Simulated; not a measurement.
Consider the formal exchange of groups at the In–S bond: `[SH][InH][SH]` + ethanol → `C[CH](O)[InH][SH]` + H₂S.

Gas-phase electronic energies from the program, PBE0-D4/def2-TZVP geometries. CCSD(T)/CBS adds triple-zeta CCSD(T) − MP2 to the extrapolated MP2 energy (def2 sets, frozen cores). This one scheme is used for every species. Functionals use def2-TZVPP. def2 core potentials past Kr. For In outer-core shells are correlated without core-valence functions, which leaves a few kJ/mol of doubt a bond. Each species was taken in one conformer, which may not be the lowest.

```json
{"level": "PBE0-D4", "ΔE (kJ/mol)": "133.3"}
{"level": "ωB97X-V", "ΔE (kJ/mol)": "134.0"}
{"level": "ωB97M-V", "ΔE (kJ/mol)": "132.3"}
{"level": "MP2/def2-QZVPP", "ΔE (kJ/mol)": "131.7"}
```

Problem. What does CCSD(T)/CBS give? (Best estimate.)

Solution. Computed: +130.3 kJ/mol. The listed levels differ from it by 3.0, 3.7, 2.0, 1.4 kJ/mol.

Largest T1 diagnostic among the species: 0.014.

In def2-TZVPP, CCSD(T) changes the Hartree–Fock value by −34.0 kJ/mol (the triples alone add −4.1 kJ/mol) and MP2 changes it by −32.2 kJ/mol. From PBE to PBE0 (25 % exact exchange), in def2-TZVPP and without D4, ΔE moves by +10.0 kJ/mol. The D4 term adds −6.3 kJ/mol with B3LYP and −3.6 kJ/mol with PBE0; it sums over pairs of atoms, weighted by their polarisabilities, and B3LYP, whose exchange is more repulsive, gets the larger term.

B3LYP here is the variant with VWN-RPA as its local correlation; programs differ in this.

CCSD(T)/CBS has its own doubt, a few kJ/mol and more with outer-core shells, so smaller differences from it don't rank the levels.

Wall times of runs on species here (3 to 12 atoms): PBE0-D4/def2-TZVPP single point (4 runs), 0.25 to 2.2 s each on 2 threads, plus one NVIDIA H100 GPU for one of the runs; PBE0-D4/def2-TZVP vibrational analysis (3 runs), 2.9 to 87 s each on 2 threads. The processor was AMD EPYC 7R13 (where recorded). Some hosts and some GPUs were shared with other jobs. The program was a development build.
